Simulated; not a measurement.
Ts I, configuration [Rn] 5f14 6d10 7s1.5 7p5.5 (fractional occupations, a model configuration). All-electron calculation, scalar-relativistic Kohn-Sham, PBE, spin-unpolarised, spherical densities, finite nucleus; Fermi nuclear charge, rms radius 6.13 fm (estimated from 0.836 A^(1/3) + 0.57 fm). Program: a radial shooting solver on a logarithmic mesh with Libxc functionals.

Local quantities along the radius. ELF = 1/(1 + alpha^2) is the electron localisation function; alpha = (tau - tau_W)/tau_unif compares the Pauli kinetic energy density with that of the uniform gas. tau is taken from the large components.

```
   r/bohr * ELF (the largest magnitude, 1, reaches the edge; | marks zero)
0.0009489 |                                                      *
 0.001114 |                                                      *
 0.001296 |                                                      *
 0.001521 |                                                      *
 0.001785 |                                                      *
 0.002095 |                                                      *
 0.002458 |                                                      *
 0.002862 |                                                      *
 0.003359 |                                                      *
 0.003941 |                                                     *
 0.004625 |                                                    *
 0.005385 |                                                  *
 0.006319 |                                              *
 0.007415 |                                      *
 0.008702 |                             *
  0.01021 |                     *
  0.01189 |                 *
  0.01395 |                   *
  0.01637 |                        *
  0.01921 |                                *
  0.02237 |                                      *
  0.02625 |                                         *
   0.0308 |                                        *
  0.03614 |                                  *
  0.04242 |                         *
  0.04938 |                   *
  0.05795 |                    *
    0.068 |                            *
   0.0798 |                                    *
   0.0929 |                                     *
    0.109 |                              *
   0.1279 |                    *
   0.1501 |                   *
   0.1762 |                             *
   0.2051 |                                     *
   0.2407 |                                    *
   0.2825 |                         *
   0.3315 |               *
   0.3859 |                     *
   0.4528 |                                 *
   0.5314 |                                  *
   0.6236 |                            *
   0.7318 |                       *
    0.852 |                        *
   0.9998 |                             *
    1.173 |                              *
    1.377 |                           *
    1.603 |                       *
    1.881 |                      *
    2.207 |                         *
     2.59 |                              *
     3.04 |                                 *
    3.539 |                                *
    4.153 |                         *
    4.873 |               *
    5.719 |     *
    6.658 | *
    7.813 *
    9.169 *
```

On this mesh the ELF has minima near r = 0.012, 0.049, 0.15, 0.33, 0.73, 1.9 bohr, which separate the shells, and maxima near 0.026 (0.76), 0.093 (0.69), 0.21 (0.68), 0.53 (0.64), 1.2 (0.56), 3.0 (0.61).

Self-consistent cycle (total energy in hartree, residual of the potential): 1: -52893.48174, 2e+01; 2: -52895.01765, 1e+01; 3: -52889.49685, 2e+00; 4: -52888.32358, 2e-01; 5: -52888.30183, 2e-02; 6: -52888.31203, 3e-03; 7: -52888.31259, 3e-04; 8: -52888.31270, 2e-04; 9: -52888.31268, 6e-05; 10: -52888.31268, 1e-05; 11: -52888.31268, 3e-07; 12: -52888.31268, 3e-08; 13: -52888.31268, 1e-08.

The run behind this needed 0.18 s of wall time on one thread (processor not recorded).
